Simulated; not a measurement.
# Which is lower?

Two relaxed structures of CH₃BOS, closed shell (PBE0-D4/def2-TZVP; forces vanish, vibrations not checked).

A:

B1  (-1.002, -0.064, -0.149)
C2  (0.411, -0.524, 0.354)
S3  (0.639, -1.165, 1.817)
O4  (-1.066, 0.459, -1.393)
H5  (-1.974, -0.174, 0.541)
H6  (1.272, -0.405, -0.310)
H7  (-1.952, 0.725, -1.653)
(Å)

B:

B1  (-0.592, 0.445, -0.143)
C2  (-0.623, -0.828, -0.754)
S3  (-0.623, -2.250, -1.416)
O4  (0.734, 0.659, 0.741)
H5  (-1.296, 1.395, -0.116)
H6  (0.777, -0.018, 1.428)
H7  (1.515, 0.562, 0.180)
(Å)

Basis: def2-TZVPP; cores frozen in the correlated methods. B3LYP uses VWN-RPA correlation.

Problem. Which structure is lower at CCSD(T), and by how much? (Judge from chemistry; the value comes from the calculation.)

Solution. By the calculation: A, by 64.23 kcal/mol (electronic energy, against the other). By their contacts, A is CH₃BOS ([OH][BH][CH][S]) and B is CH₃BOS ([OH2][BH][C][S]).

All methods give the same order:

| method | E(B) − E(A) (kcal/mol) |
| --- | --- |
| PBE-D4 | 59.31 |
| r2SCAN-D4 | 61.32 |
| PBE0-D4 | 62.49 |
| B3LYP-D4 | 63.42 |
| wB97M-V | 63.89 |
| HF | 73.07 |
| MP2 | 64.66 |
| CCSD | 66.06 |
| CCSD(T) | 64.23 |

No T1 diagnostic of these runs exceeds 0.018. The restricted Hartree–Fock reference is unstable towards an unrestricted one at one or more of these structures.

Labels in which every atom is bracketed show which atoms are joined, not bond orders.

For scale, one of the runs: CCSD(T)/def2-TZVPP, 177 basis functions, launched by `dft run in.yaml --threads 2 --pin off --events-out ev --progress --plain --max-ram 4352MiB`. Hardware: 2 CPU threads of an Arm Neoverse V2, shared host. Wall time 41 s; peak host memory 1.6 GiB.
